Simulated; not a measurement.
Results of a calculation; reference values are marked as such.
Tm+, configuration [Kr] 4d10 4f13 5s2 5p5 6s2 (not the ground configuration).

Level of theory: Dirac Kohn-Sham, exchange-only LDA, spin-unpolarised, spherical densities, finite nucleus; open shells are shared between the two j in proportion to 2j + 1; Fermi nuclear charge, rms radius 5.2256 fm (a radial shooting solver on a logarithmic mesh with Libxc functionals).

Energy parts (hartree):
total: -13564.0523
kinetic: 15017.5501
electron-nucleus: -33609.9093
Hartree: 5299.1718
exchange: -270.8649

Orbitals (lengths in bohr, moments of r in powers of bohr):
| orbital | occ. | eigenvalue (hartree) | <r^2> |
|---|---|---|---|
| 1s1/2 | 2 | -2174.093 | 0.0005493 |
| 2s1/2 | 2 | -366.9568 | 0.008468 |
| 2p1/2 | 2 | -349.9647 | 0.006093 |
| 2p3/2 | 4 | -313.9856 | 0.007308 |
| 3s1/2 | 2 | -82.73258 | 0.05583 |
| 3p1/2 | 2 | -75.22517 | 0.05155 |
| 3p3/2 | 4 | -67.63083 | 0.05836 |
| 3d3/2 | 4 | -54.75418 | 0.04581 |
| 3d5/2 | 6 | -53.09276 | 0.04769 |
| 4s1/2 | 2 | -16.57959 | 0.2807 |
| 4p1/2 | 2 | -13.55997 | 0.2924 |
| 4p3/2 | 4 | -11.83992 | 0.3307 |
| 4d3/2 | 4 | -6.85821 | 0.3722 |
| 4d5/2 | 6 | -6.54555 | 0.3874 |
| 5s1/2 | 2 | -2.34910 | 1.681 |
| 5p1/2 | 1.66667 | -1.52049 | 2.138 |
| 5p3/2 | 3.33333 | -1.29988 | 2.492 |
| 4f5/2 | 5.57143 | -0.52849 | 0.8179 |
| 4f7/2 | 7.42857 | -0.48403 | 0.8624 |
| 6s1/2 | 2 | -0.36723 | 12.86 |
| 5d3/2 | 0 | -0.31532 | 6.968 |
| 5d5/2 | 0 | -0.30113 | 7.413 |
| 6p1/2 | 0 | -0.22720 | 19.96 |
| 6p3/2 | 0 | -0.20703 | 22.68 |
| 7s1/2 | 0 | -0.10210 | 73.20 |
| 5f5/2 | 0 | -0.03539 | 226.0 |
| 5f7/2 | 0 | -0.03537 | 226.5 |

The highest occupied level is 6s1/2 at -9.993 eV. The density falls to 0.001 e/bohr^3 at r = 4.72 bohr. The electron density at the nucleus is 9.459e+05 e/bohr^3.

Run time: the calculation behind this took 0.15 s on one thread (processor not recorded).
